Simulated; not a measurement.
**Reading a saddle point**

A first-order saddle point of BSiH₇O₃, closed shell, PBE0-D4/def2-TZVP, with one imaginary mode of 1193i cm⁻¹:

```
atom    x (Å)    y (Å)    z (Å)
  B1  -0.4130  -0.2340  -0.6779
  O2   0.8107   0.1702  -1.5670
  O3  -0.6816  -1.5821  -0.5883
  O4  -1.4456   0.6493  -0.9190
  H5   1.0307   0.4505  -0.4779
 Si6   0.5509   0.3204   1.4381
  H7   0.5604   0.9511  -2.0834
  H8   0.0915  -2.1359  -0.4676
  H9  -2.2965   0.2933  -0.6531
 H10  -0.7703   0.2456   2.1250
 H11   1.4051  -0.7558   2.0292
 H12   1.1579   1.6273   1.8422
```

Program: an electronic-structure code. Basis: def2-TZVPP and def2-QZVPP. Cores are frozen in the correlated methods. Extrapolation: Hartree–Fock as exp(−7.88 √X), correlation as X^−2.97.

Problem. Which contacts change along the imaginary mode, and what lies on either side? (Judge from chemistry; the calculation decides.)

Solution. The calculation gives: The step is BH₃O₃ ([OH][B]([OH])[OH]) + SiH₄ → BSiH₅O₂ ([OH][B]([OH])[SiH3]) + H₂O, with the molecules in contact on both sides. Shortening one way: B1–Si6, O2–H5; lengthening the same way: B1–O2, H5–Si6.
| pair | one side (Å) | saddle (Å) | other side (Å) |
| --- | --- | --- | --- |
| B1–Si6 | 4.01 | 2.39 | 2.04 |
| O2–H5 | 4.84 | 1.15 | 0.96 |
| B1–O2 | 1.37 | 1.57 | 3.42 |
| H5–Si6 | 1.48 | 1.98 | 3.55 |

Problem. Which side is lower, and how far does the saddle lie above each? (Judge from chemistry; the value comes from the calculation.)

Solution. Computed: The side with B1–O2, H5–Si6 short is lower by 31.59 kcal/mol; the saddle lies 68.76 kcal/mol above it and 37.17 kcal/mol above the other (CCSD(T) at an estimated basis limit (MP2 extrapolated from triple and quadruple zeta, plus CCSD(T) − MP2 in triple zeta); electronic energies).

No T1 diagnostic of these runs exceeds 0.014.

Labels in which every atom is bracketed show which atoms are joined, not bond orders.

For scale, one of the runs: CCSD(T)/def2-TZVPP, 264 basis functions, launched by `dft run in.yaml --threads 8 --pin off --events-out ev --progress --plain --max-ram 19148MiB`. Time: 61 s of wall clock on 8 CPU threads of an Intel Xeon Platinum 8488C; the host was shared. Peak host memory: 6.8 GiB.
